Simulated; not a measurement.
# Worked example: KBr + C2HF3 → KF + C2HBrF2

Species: KBr, singlet; C2HF3 `FC=C(F)F`, singlet; KF, singlet; C2HBrF2 `F/C=C(\F)Br`, singlet. The partners trade Br for F: K–Br and C–F bonds give way to K–F and C–Br.

Shapes, held fixed at every level: PBE0-D4/def2-TZVP. Programs: an electronic-structure code. Electronic energies: no zero-point or thermal term.

At CCSD(T)/def2-TZVPP; 1 Eh = 2625.50 kJ/mol:

```
species   energy (Eh)
    KBr  -3172.127845
  C2HF3   -375.838148
     KF   -699.121774
C2HBrF2  -2848.806064
```

Problem. Work out ΔE of the reaction at this level.

Solution. 
1. Products less reactants: (-699.121774) + (-2848.806064) − [(-3172.127845) + (-375.838148)] = 0.038155 Eh = +100.2 kJ/mol.

Other levels give +79.4 (PBE-D4/def2-TZVPP) to +153.0 kJ/mol (HF/def2-TZVPP). No measured value is set beside it here. Relativity is left out for Br unless named. Correlated rows may include outer-core shells of Br, K, which these sets cover unevenly.

Run times: 23 timed runs behind this (inputs of 2 to 6 atoms) took 0.4 s to 4.1 min of wall time each (median 2.3 s), on 2 threads (processor not recorded). The program was a development build.
